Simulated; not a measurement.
Reactions of CH8BInSi, SMILES `[BH2][In]([CH3])[SiH3]`.

Gas-phase electronic energies from the program, PBE0-D4/def2-TZVP geometries. CCSD(T)/CBS adds triple-zeta CCSD(T) − MP2 to the extrapolated MP2 energy (def2 sets, frozen cores). This one scheme is used for every species, atoms too. For atomizations the MP2-based limit and the directly extrapolated one differ by several kJ/mol either way, and by 10 to 25 for some Ge, Se and Sn compounds, so smaller differences from it don't rank the levels. DFT in def2-TZVPP. No spin–orbit coupling; open shells (•) take unrestricted orbitals. Spin–orbit coupling would lower the free atoms: a little for B, C, Si; strongly for In. def2 core potentials past Kr. Bonds to In are less sure, by a few kJ/mol each and by 10 to 20 or more in all where they break to atoms, as the def2 sets lack core-valence functions. One conformer a species, not always the lowest.

```csv
reaction,CCSD/CBS(def2) (kJ/mol),r2SCAN-D4 (kJ/mol),PBE-D4 (kJ/mol),ωB97X-V (kJ/mol),CCSD(T)/CBS(def2) (kJ/mol)
`[BH2][In]([CH3])[SiH3]` → `B[SiH2][CH2][InH2]`,34,34,41,29,33
`[BH2][In]([CH3])[SiH3]` → B• + C• + 8 H• + In• + Si•,3569,3612,3596,3625,3604
`[BH2][In]([CH3])[SiH3]` + HCl → `[CH3][In]([SiH3])[Cl]` + BH₃,-152,-149,-136,-153,-150
`[BH2][In]([CH3])[SiH3]` + CH₄ → `[CH3][In]([CH3])[SiH3]` + BH₃,20,28,31,19,19
`[BH2][In]([CH3])[SiH3]` + `F[SiH2]N[SiH3]` → `B[SiH2]N[SiH3]` + `[CH3][In]([F])[SiH3]`,82,74,65,72,81
`[BH2][In]([CH3])[SiH3]` + H–F → `[CH3][In]([F])[SiH3]` + BH₃,-95,-100,-88,-104,-93
```

Largest T1 diagnostic: 0.015, for In•.

Wall times of runs on species here (2 to 13 atoms): PBE-D4/def2-TZVPP single point (11 runs), 0.2 to 3.2 s each on 2 to 4 threads; CCSD(T)/def2-TZVPP single point (11 runs), 0.25 s to 2.4 min each on 2 to 4 threads, plus one NVIDIA H100 GPU for one of the runs. They ran on various AMD EPYC, Arm Neoverse and Intel Xeon processors (where recorded). Some hosts and some GPUs were shared with other jobs. The program was a development build.
